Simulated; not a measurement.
Polarisability of neutral carbon, [He] 2s2 2p2, at imaginary frequency. Calculated with a radial shooting solver on a logarithmic mesh with Libxc functionals: non-relativistic Kohn-Sham, LDA (Slater exchange, VWN5 correlation), spin-unpolarised, spherical densities, point nucleus. Response by self-consistent Sternheimer equations with the Hartree and adiabatic LDA kernel.

w (hartree)  alpha1(iw) (bohr^3)
0.00266                    14.47
0.0143                     14.44
0.0360                     14.28
0.0697                     13.82
0.118                      12.82
0.186                      11.17
0.280                      8.999
0.413                      6.632
0.605                      4.446
0.892                      2.699
1.35                       1.470
2.12                      0.7016
3.59                      0.2800
6.94                     0.08576
17.5                     0.01619

Static values: alpha1 = 14.47 bohr^3 (2.144 angstrom^3; uncoupled 19.37). C6 = 59.73, triple-dipole C9 = 615.7 atomic units. One-pole (London) frequency 4 C6 / (3 alpha1^2) = 0.381 hartree, against 0.199 for minus the highest occupied eigenvalue. The dipole shielding factor is 1.000, as the force sum rule N/Z = 1.000 demands. Recommended static value: 11.3 bohr^3 (Schwerdtfeger and Nagle, 2023 table).

Beside tabulated values, note that spin-unpolarised runs miss the spin-polarisation part of the exchange energy of open shells.

Time and hardware: the run behind this needed 0.28 s on one thread (processor not recorded).
